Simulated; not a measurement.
Question: Neutral dubnium, 105 electrons, occupied as [Rn] 5f14 6d3 7s2. Method: scalar-relativistic Kohn-Sham, PBE, spin-polarised, spherical densities, point nucleus; open shells are filled with parallel spins first (spin-orbit coupling, left out, can overturn this in heavy ions); hard spherical wall at 2.5 bohr; computed with a radial shooting solver on a logarithmic mesh with Libxc functionals. Some entries of the table are withheld. Estimate them.

orbital  occ.  eigenvalue (eV)  <r> (bohr)  <r^2> (bohr^2)
1s down     1        -162335.1     0.01100       0.0001741
1s up       1        -162335.1     0.01100       0.0001741
2s up       1        -32006.12     0.04617        0.002557
2s down     1        -32005.97     0.04617        0.002557
2p up       3        -24957.87     0.04521        0.002515
2p down     3        -24957.74     0.04521        0.002515
3s up       1        -8380.533      0.1199         0.01651
3s down     1        -8380.485      0.1199         0.01651
3p up       3        -6483.001      0.1279         0.01901
3p down     3        -6482.952      0.1279         0.01901
3d up       5        -5192.590      0.1173         0.01607
3d down     5        -5192.493      0.1173         0.01607
4s up       1        -2269.937      0.2566         0.07433
4s down     1        -2269.820      0.2566         0.07433
4p up       3        -1655.424      0.2836         0.09129
4p down     3        -1655.319      0.2836         0.09128
4d up       5        -1163.659      0.2928         0.09849
4d down     5        -1163.533      0.2928         0.09848
4f up       7        -682.7470      0.2807         0.09116
4f down     7        -682.6258      0.2807         0.09115
5s up       1        -515.8339      0.5147          0.2962
5s down     1        -515.5310      0.5147          0.2962
5p up       3        -316.4656      0.5905          0.3914
5p down     3        -316.2093      0.5905          0.3914
5d up       5        -144.2485      0.6781          0.5224
5d down     5        -144.0080      0.6778          0.5216
6s up       1         -51.9110       1.121           1.393
6s down     1         -50.7184       1.114           1.377
6p up       3          -5.2894       1.335           1.946
6p down     3          -3.3155       1.329           1.929
5f up       7          11.5559      0.9091          0.9703
5f down     7          12.2182      0.9013          0.9525
6d up       3          38.7692       1.510           2.458
6d down     0          41.2046       1.507           2.450
7s up       1          61.5184       1.580           2.772
7s down     1          63.5759       1.585           2.784
6f up       0          90.9163       1.542           2.669
6f down     0          93.1759       1.548           2.684
7p up       0         101.6673         (1)           2.699
7p down     0         103.3609         (2)           2.711
7d up       0         153.7413       1.492           2.577
7d down     0         155.2964       1.494           2.582

Answer: 
(1) 7p up <r> (bohr): 1.541
(2) 7p down <r> (bohr): 1.545

The calculation behind this took 0.36 s of wall time on one thread (processor not recorded).
